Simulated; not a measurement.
Reactions of CH₃BClFOSi (`F[SiH](Cl)C1BO1`).

Computed with an electronic-structure code on PBE0-D4/def2-TZVP structures; ΔE is electronic, products minus reactants. CCSD(T)/CBS is the MP2 limit (def2-TZVPP, def2-QZVPP) plus CCSD(T) − MP2 in def2-TZVPP, frozen cores. This one scheme is used for every species. DFT in def2-TZVPP. For Se outer-core shells are correlated without core-valence functions, which leaves a few kJ/mol of doubt a bond. Scalar relativity is left out up to krypton. Each species was taken in one conformer, which may not be the lowest.

```json
{"reaction": "`F[Si@H](Cl)[C@H]1BO1` + NH₃ → `N[SiH](F)Cl` + `B1CO1`", "CCSD/CBS(def2) (kJ/mol)": "-70", "ωB97X-V (kJ/mol)": "-70", "MP2/CBS(def2) (kJ/mol)": "-69"}
{"reaction": "`F[Si@H](Cl)[C@H]1BO1` + H–F → `F[SiH](F)Cl` + `B1CO1`", "CCSD/CBS(def2) (kJ/mol)": "-149", "ωB97X-V (kJ/mol)": "-149", "MP2/CBS(def2) (kJ/mol)": "-143"}
{"reaction": "`F[Si@H](Cl)[C@H]1BO1` + H₂Se → `[SeH]C1BO1` + `F[SiH2]Cl`", "CCSD/CBS(def2) (kJ/mol)": "45", "ωB97X-V (kJ/mol)": "44", "MP2/CBS(def2) (kJ/mol)": "40"}
{"reaction": "`F[Si@H](Cl)[C@H]1BO1` + `C[SiH](S)Cl` → `C[Si@@H](Cl)S[Si@@H](F)Cl` + `B1CO1`", "CCSD/CBS(def2) (kJ/mol)": "-64", "ωB97X-V (kJ/mol)": "-65", "MP2/CBS(def2) (kJ/mol)": "-72"}
```

Give the CCSD(T)/CBS values in the same order. (An estimate is asked.)

The calculation gave: -67, -144, 43, -66 kJ/mol.

Largest T1 diagnostic: 0.016, for `B1CO1`.

Wall-clock times of runs on species here (2 to 12 atoms): PBE0-D4/def2-TZVPP single point (11 runs), 0.15 to 4.6 s each on 2 to 4 threads, plus one NVIDIA H100 GPU for one of the runs; PBE0-D4/def2-TZVP vibrational analysis (9 runs), 1.2 s to 2.3 min each on 2 threads. They ran on various AMD EPYC and Arm Neoverse processors (where recorded). Some hosts and some GPUs were shared, and the program was a development build.
